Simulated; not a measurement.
Consider the ligand exchange at the Si–O bond: `OB(O[SiH3])O[SiH3]` + `C/N=C\N` → `C/N=C/N[SiH3]` + `OB(O)O[SiH3]`.

Computed with an electronic-structure code on PBE0-D4/def2-TZVP structures; ΔE is electronic, products minus reactants. CCSD(T)/CBS is the MP2 limit (def2-TZVPP, def2-QZVPP) plus CCSD(T) − MP2 in def2-TZVPP, frozen cores. Double bonds are as drawn, so ΔE can hold a change between cis and trans. Functionals use def2-TZVPP. Each species was taken in one conformer, which may not be the lowest.

```tsv
level	ΔE (kJ/mol)
PBE	7.0
r2SCAN	13.9
```

Q: What does CCSD(T)/CBS give? (Best estimate.)

A: The calculation gave: +12.9 kJ/mol. The listed levels differ from it by -5.9, 1.0 kJ/mol.

Largest T1 diagnostic among the species: 0.013.

The D4 term adds +3.2 kJ/mol with B3LYP and +1.9 kJ/mol with PBE0; it sums over pairs of atoms, weighted by their polarisabilities, and B3LYP, whose exchange is more repulsive, gets the larger term. In def2-TZVPP, CCSD(T) changes the Hartree–Fock value by −8.1 kJ/mol (the triples alone add −1.2 kJ/mol) and MP2 changes it by −9.4 kJ/mol.

B3LYP here is the variant with VWN-RPA as its local correlation; programs differ in this.

CCSD(T)/CBS has its own doubt, a few kJ/mol and more with outer-core shells, so smaller differences from it don't rank the levels.

Wall-clock times of runs on species here (10 to 13 atoms): PBE0-D4/def2-TZVPP single point (4 runs), 2.5 to 4.2 s each on 2 to 4 threads, plus one NVIDIA H100 GPU for one of the runs; PBE0-D4/def2-TZVP vibrational analysis (2 runs), 95 s to 1.9 min each on 2 to 4 threads. They ran on various AMD EPYC, Arm Neoverse and Intel Xeon processors. The hosts and some GPUs were shared with other jobs. The program was a development build.
